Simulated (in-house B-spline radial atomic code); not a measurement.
## RPA and G0W0 on Hartree-Fock: Cn VII (Cn6+)

Configuration [Rn] 5f14 6d5 7s1, highest spin, mean-field start Hartree-Fock. Computed with an all-electron radial atomic-structure program (B-spline basis): all electrons, scalar-relativistic (spin-free one-electron X2C), finite nucleus, each spin shell either full or empty, empty states to l = 9 with an (l + 1/2)⁻⁴ tail; G0W0 by contour deformation at full frequency.

The configuration is carried over from the isoelectronic series.

Without the two-electron picture change, the correlation of inner shells comes somewhat too large for so heavy an element.

Command:
```bash
python run_gw.py task.json out
```
Settings (radii: box in bohr, nucleus in fm):
```
Z                        112
electrons                106
configuration            [Rn] 5f14 6d5 7s1
hamiltonian              x2c
method                   hf
lmax                     9
rms_radius               6.07159
spin_polarised           True
box_radius               9.29
intervals                65
ion_configuration        [Rn] 5f14 6d5
```

Time taken, with all properties: 42 s on 1 thread of Arm Neoverse N1, on a shared host.

Energies (hartree):

```tsv
term	value
mean-field total	-47001.37278
Hartree-Fock functional on these orbitals	-47001.37278
direct second order	-11.019
second-order exchange	2.6864
SOSEX correction	2.5792
```

Q: What is the RPA correlation energy, and what remains with SOSEX?

A: RPA gives -9.9584 hartree (-2.56 eV per electron); RPA + SOSEX gives -7.3792, and the second-order doubles (MP2) -8.3323 hartree. RPA lacks exchange-type terms and so overcorrelates at short range.

Quasi-particle levels (eV):

```tsv
level	occupied	mean field	Σx - vxc	Σc	QP weight	G0W0
7s up	yes	-79.88	0.00	?	?	?
6d up	yes	-91.44	0.00	-0.66	0.976	-92.10
6p down	yes	-149.77	0.00	-0.71	0.969	-150.48
6d down	no	-69.26	0.00	-2.87	0.977	-72.13
```

G0W0 = mean field + (Σx - vxc) + Σc, with Σc (partial-wave tail included) taken at the quasi-particle energy. Only the outer levels were computed. Levels of low weight are left out.

Q: Where does G0W0 put 7s up?

A: At -81.53 eV, with Σc = -1.65 eV and a quasi-particle weight of 0.982.

Q: What does it cost to remove one electron (to [Rn] 5f14 6d5) by differences of total energies, each species on its own start (correlation terms add to the Hartree-Fock functional)?

A: Hartree-Fock functional 79.52 eV, + RPA 81.19 eV, + RPA + SOSEX 80.72 eV, + second order 81.53 eV.
